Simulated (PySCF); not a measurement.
# A series of related compounds

GIAO PBE0/pcSseg-1 with x2c-TZVPall-2c (s decontracted) on the heavy atoms, X2C, PBE0-D3(BJ)/def2-SVP geometries, gas phase, PySCF. M is the heaviest atom of each compound, L the lightest kind of atom bonded to it; the spin change is spin–orbit less spin-free X2C; one conformer each, equivalent atoms averaged; a dash stands where the basis or a missing run makes a value unusable.

Known, with spin–orbit coupling:
| compound | M | σ(M), ppm | δ(M), ppm (reference) | L | σ(L), ppm | spin change at L, ppm | size of Vzz(M), au | ρ(M) less the first compound's, bohr⁻³ |
| --- | --- | --- | --- | --- | --- | --- | --- | --- |
| PtCpBr(PH3) | Pt | 7645 | -5257 (PtCl6(2-)) | C | 80.6 | +1.0 | 2.51 | – |

Question: Fill in the table for: PtCpCl(PH3).

Answer: 
```
   compound   M  σ(M), ppm  δ(M), ppm (reference)  L  σ(L), ppm  spin change at L, ppm  size of Vzz(M), au  ρ(M) less the first compound's, bohr⁻³
PtCpCl(PH3)  Pt       7245      -4856 (PtCl6(2-))  C       80.2                   +1.1                2.46                                    +0.6
```

Run times: 4 timed runs behind this (inputs of 16 atoms) needed 3.1 to 22 min of wall time each, on one thread of Arm Neoverse V2 or Intel Xeon Platinum 8581C. The hosts were shared with other jobs, which can slow a run.
